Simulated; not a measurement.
`N[SiH]1C=CN1`. The species carries charge 0 and has multiplicity 1.

Cartesian coordinates in Å:
```
N -0.759 -1.156 -1.510
Si 0.293 -0.388 -0.423
C 0.251 1.415 -0.099
C 0.132 1.082 1.207
N -0.105 -0.299 1.320
H -0.548 -2.047 -1.925
H -1.728 -0.903 -1.601
H 1.615 -1.029 -0.633
H 0.349 2.398 -0.527
H 0.186 1.713 2.093
H 0.314 -0.788 2.097
```

Q: List the harmonic frequencies (cm⁻¹, unscaled) at PBE0-D4/def2-TZVP. (Best estimate.)

A: the program gave: 167, 207, 287, 365, 422, 539, 609, 650, 691, 727, 768, 868, 899, 942, 965, 1059, 1102, 1245, 1312, 1560, 1576, 2228, 3139, 3289, 3603, 3623, 3723.

Q: Is this a minimum?

A: Yes, all 27 modes are real.

Q: Give the ideal-gas thermochemistry at 298.15 K and 1 bar (rigid rotor, harmonic oscillator; point group C1, symmetry number 1).

A: Zero-point energy 218.7 kJ/mol; H(298) − E = 237.3 kJ/mol; entropy 317.7 J/(mol·K), of which translation 164.4, rotation 107.5, vibration 45.9; G(298) − E = 142.6 kJ/mol.

Q: Rotational constants (cm⁻¹)?

A: 0.3103, 0.1133, 0.09494.

Wall-clock times of runs on this molecule (11 atoms): PBE0-D4/def2-TZVP relaxation, 29 s; PBE0-D4/def2-TZVP vibrational analysis, 2.2 min. They ran on 4 threads of Arm Neoverse V2 (where recorded). Some hosts were shared, and the program was a development build.
